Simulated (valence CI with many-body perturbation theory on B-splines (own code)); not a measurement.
# Ac XXVI: one-electron terms

Level of theory: relativistic CI+MBPT: four valence electrons over a frozen Dirac-Fock core [Kr] 4d10 4f14, radial functions for each j: 11 s, 11 p, 10 d, 8 f, 5 g, 2 h, with the one-electron correlation potential Σ1, the two-electron term Σ2, the three-electron term Σ3, Breit, model QED; selected CI, second order for the rest, scaled by the run's own slope (own B-spline code, finite nucleus).

No measured spectrum was set against this ion. As an estimate, levels hold to about 250 cm⁻¹ or 0.2 % of their energy and the worst to 1 %, as in measured heavy ions of charge 2 to 7. The list stops below the first excitations out of the core.

These are the spectroscopic orbitals of the CI (the correlating ones are not listed), shaped by the core and the other valence electrons. h is the expectation value of the core's Dirac-Fock operator, without the valence repulsion; Σ1 is computed up to l = 3 at one energy for each symmetry, that of its lowest orbital but kept below the first core excitation, so for empty shells it is not the orbital's own correlation shift; Breit and QED include the response of the core.

```csv
Orbital,h (hartree),Σ1 (cm⁻¹),Breit (cm⁻¹),QED (cm⁻¹),⟨r⟩ (bohr)
5s1/2,-34.03,-24439,6404,5348,0.6686
6s1/2,-20.326,-7885,2777,2316,1.125
7s1/2,-13.577,-3683,1436,1216,1.697
8s1/2,-9.7235,-2070,855,725,2.381
9s1/2,-7.3095,-1292,551,467,3.180
10s1/2,-5.696,-864,376,319,4.094
5p1/2,-31.743,-23861,9732,506,0.6871
6p1/2,-19.206,-7746,4219,217,1.164
7p1/2,-12.95,-3721,2235,117,1.752
8p1/2,-9.3371,-2122,1349,70.9,2.453
9p1/2,-7.0548,-1337,878,46.2,3.269
10p1/2,-5.5194,-900,604,31.8,4.200
5p3/2,-29.597,-18747,4900,794,0.7405
6p3/2,-18.21,-6522,2205,357,1.231
7p3/2,-12.399,-3226,1359,196,1.832
8p3/2,-8.999,-1870,830,120,2.547
9p3/2,-6.8323,-1191,544,78.4,3.378
10p3/2,-5.3651,-808,377,54.3,4.323
5d3/2,-26,-15340,3385,-216,0.7835
6d3/2,-16.411,-5802,1599,-101,1.309
7d3/2,-11.369,-3022,908,-57.1,1.942
8d3/2,-8.3544,-1806,568,-35.5,2.690
9d3/2,-6.4019,-1174,379,-23.6,3.553
5d5/2,-25.597,-14380,2128,-26.2,0.7981
6d5/2,-16.214,-5527,1004,-12.1,1.327
7d5/2,-11.257,-2894,584,-6.7,1.963
8d5/2,-8.2836,-1734,365,-4.1,2.714
9d5/2,-6.3545,-1129,243,-2.7,3.580
5f5/2,-21.24,-10616,743,-162,0.8720
6f5/2,-14.036,-4755,410,-85.1,1.444
7f5/2,-9.9979,-2649,248,-50.6,2.126
8f5/2,-7.4878,-1647,162,-32.6,2.922
5f7/2,-21.142,-10340,207,-98.6,0.8773
6f7/2,-13.985,-4637,111,-52.0,1.450
7f7/2,-9.9676,-2583,67.7,-31.0,2.133
8f7/2,-7.4682,-1605,43.6,-20.0,2.930
5g7/2,-17.342,,84.3,-14.4,0.9523
6g7/2,-12.084,,52.2,-13.6,1.560
7g7/2,-8.8594,,30.6,-10.3,2.285
5g9/2,-17.339,,-61.3,-4.0,0.9528
6g9/2,-12.079,,-58.1,-6.7,1.561
7g9/2,-8.8557,,-43.4,-5.6,2.287
6h9/2,-11.602,,,,1.482
6h11/2,-11.599,,,,1.483
```

Among the shells of the start configuration 5s2 5p2, Σ1 is largest in size for 5s1/2, where it is 0.33 % of h.

Lowest root of each symmetry, sizes in configuration state functions:

```csv
J,Parity,Roots,Reference,Variational,Second order,Change by selected CI (cm⁻¹),Change by second order (cm⁻¹)
0,even,2,55,5203,57763,-4488,-5
1,even,1,123,8705,132673,-3546,-12
2,even,2,169,14012,214998,-4071,-16
1,odd,2,107,16280,187190,-5838,-14
2,odd,2,130,18817,233649,-4285,-20
```

A run of the calculation behind this took 1.8 min on one thread of Arm Neoverse V1. The host was shared with other jobs, which can slow a run.
